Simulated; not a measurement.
Consider the germylene loss: `C/C=[N]\[GeH3]` → `CC=N` + `[GeH2]`.

Program: an electronic-structure code. Geometries: PBE0-D4/def2-TZVP. ΔE: electronic, gas phase. CCSD(T)/CBS adds triple-zeta CCSD(T) − MP2 to the extrapolated MP2 energy (def2 sets, frozen cores). Functionals use def2-TZVPP. B3LYP here is the variant with VWN-RPA as its local correlation; programs differ in this. For Ge outer-core shells are correlated without core-valence functions, which leaves a few kJ/mol of doubt a bond. Scalar relativity is left out up to krypton. Each species was taken in one conformer, which may not be the lowest.

`C/C=[N]\[GeH3]`:

Cartesian coordinates in Å:
```
C 1.204 -0.749 -0.531
C 0.793 0.686 -0.628
N -0.227 1.265 -0.165
Ge -1.538 0.375 0.815
H 1.308 -1.172 -1.535
H 2.189 -0.820 -0.058
H 0.496 -1.355 0.036
H 1.503 1.311 -1.193
H -0.952 -0.214 2.114
H -2.181 -0.758 -0.011
H -2.594 1.432 1.155
```

`CC=N`:

Cartesian coordinates in Å:
```
C 0.541 -0.531 -0.312
C -0.141 0.710 0.161
N -1.288 0.815 0.680
H 1.488 -0.668 0.219
H -0.081 -1.415 -0.161
H 0.788 -0.447 -1.375
H 0.429 1.637 0.038
H -1.736 -0.101 0.750
```

`[GeH2]`:

Cartesian coordinates in Å:
```
Ge -0.620 -0.038 -0.416
H 0.061 -0.985 0.672
H 0.559 1.023 -0.256
```

```tsv
level	ΔE (kJ/mol)
PBE-D4	156.8
PBE0-D4	164.5
B2PLYP	152.1
B3LYP	131.5
CCSD(T)/def2-TZVPP	165.2
MP2/def2-QZVPP	181.8
SCS-MP2/def2-QZVPP	167.8
HF/CBS(def2)	132.3
```

Problem. What does CCSD(T)/CBS give? (Estimate.)

Solution. Computed: +161.3 kJ/mol. The listed levels differ from it by -4.5, 3.2, -9.2, -29.8, 3.9, 20.5, 6.5, -29.0 kJ/mol.

Largest T1 diagnostic among the species: 0.013.

From PBE to PBE0 (25 % exact exchange), in def2-TZVPP and without D4, ΔE moves by +8.9 kJ/mol. In def2-TZVPP, CCSD(T) changes the Hartree–Fock value by +32.1 kJ/mol (the triples alone add +6.4 kJ/mol) and MP2 changes it by +51.2 kJ/mol. The D4 term adds +14.4 kJ/mol with B3LYP and +7.8 kJ/mol with PBE0; it sums over pairs of atoms, weighted by their polarisabilities, and B3LYP, whose exchange is more repulsive, gets the larger term.

CCSD(T)/CBS has its own doubt, a few kJ/mol and more with outer-core shells, so smaller differences from it don't rank the levels.

Wall-clock times of runs on species here (3 to 11 atoms): PBE-D4/def2-TZVPP single point (3 runs), 0.6 to 2.6 s each on 2 to 4 threads; PBE0-D4/def2-TZVPP single point (3 runs), 0.55 to 3 s each on 2 to 4 threads; CCSD(T)/def2-QZVPP single point, 6.5 s on 2 threads; MP2/def2-QZVPP single point (2 runs), 6.5 to 25 s each on 2 to 4 threads; PBE0-D4/def2-TZVP vibrational analysis (2 runs), 3 to 29 s each on 2 threads; PBE0-D4/def2-TZVP relaxation (3 runs), 2.7 s to 2.1 min each on 2 to 4 threads. The processor was Arm Neoverse V1 (where recorded). Some hosts were shared, and the program was a development build.
